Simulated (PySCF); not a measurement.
A search over the determinants of BeAt

Unrestricted PBE0; Be def2-SVPD, At def2-SVPD with ECP60; scalar-relativistic core potentials (PySCF 2.14). Outer shells of the fragments: Be 2s2; At 5d10 6s2 6p5.

Followed along the bond (rough minima from three points):

| 2Ms+1 | unpaired | ⟨S²⟩ at the start | R at minimum (Å) | Te (eV) |
| --- | --- | --- | --- | --- |
| 2 | σ ↑ | 0.75 | 2.30 | 0.00 |
| 4 | σ ↑, π ↑↑ | 3.75 | none in the scan | ≤ 4.28 |

Solutions found at the starting distance of 2.385 Å, counted from the lowest of them; the search is not exhaustive and high or unbound solutions are not listed, so other states can lie among these:

| 2Ms+1 | unpaired | term | E (eV) | ⟨S²⟩ | ⟨Lz²⟩ | μ (D) |
| --- | --- | --- | --- | --- | --- | --- |
| 2 | σ ↑ | ²Σ⁺ | 0.00 | 0.75 | 0.00 | -0.73 |
| 2 | π ↑ | ²Π | 2.65 | 0.78 | 1.00 | -2.68 |
| 2 | π ↑ | ²Π | 3.61 | 0.75 | 1.00 | 4.69 |
| 4 | σ ↑, π ↑↑ | mixed | 4.41 | 3.75 | 2.00 | 4.07 |
| 4 | σ ↑, π ↑↑ | mixed | 4.60 | 3.75 | 2.00 | 4.12 |
| 4 | σ ↑↑, π ↑ | ⁴Π | 5.88 | 3.75 | 1.00 | 3.23 |
| 4 | σ ↑↑, π ↑ | ⁴Π | 6.18 | 3.75 | 1.01 | -2.13 |
| 4 | σ ↑↑↑ | ⁴Σ⁺ | 7.61 | 3.76 | 0.00 | -1.34 |

A term symbol is given only where ⟨S²⟩ and ⟨Lz²⟩ are close to those of a pure state; real π, δ and φ orbitals otherwise mix terms. A positive dipole means Be(−)At(+).

Spin–orbit coupling is left out, which matters for elements this heavy, above all for dissociation energies. Counting both spins, an empty level lies below a filled one in some of these solutions, because spin and occupation are held.

The PySCF run behind this (2 atoms in its input) needed 5.3 s of wall time on one thread of Arm Neoverse V1. The host was shared with other jobs, which can slow a run.
